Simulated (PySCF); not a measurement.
Cl4Fe (SMILES [Cl][Fe-]([Cl])([Cl])[Cl]), charge -1, sextet, geometry from GFN2-xTB (such geometries of metal compounds can be far from the true shape) (a gas-phase anion, which may not be bound at this level).

Input for PySCF:
```python
from pyscf import gto, scf, dft

mol = gto.M(
    atom='''
Fe   -0.00000000   -0.00000000   -0.00000000
Cl    1.71855113   -0.56358205   -1.20848796
Cl    0.65566275    0.46239914    2.02182572
Cl   -0.95592471    1.74942799   -0.87016982
Cl   -1.41828916   -1.64824508    0.05683206
''',
    basis='sto-3g',
    charge=-1,
    spin=5,
    verbose=3,
)

mf = dft.ROKS(mol)
mf.xc = 'blyp'
mf.kernel()
mf.analyze()
```

### Question
What does this run give for the <S^2>, total energy, nuclear repulsion energy, number of basis functions?

### Answer

```yaml
"<S^2>": 8.750
total_energy: -3070.8796 Eh
nuclear_repulsion_energy: 688.4404 Eh
number_of_basis_functions: 54
```

A gas-phase anion may not be bound at this level; its values then depend on the basis.

These values belong to the state on which the SCF converged, which isn't shown to be the lowest.

### Question
Roughly what does it cost on one core?

### Answer
very roughly 20 core-seconds.
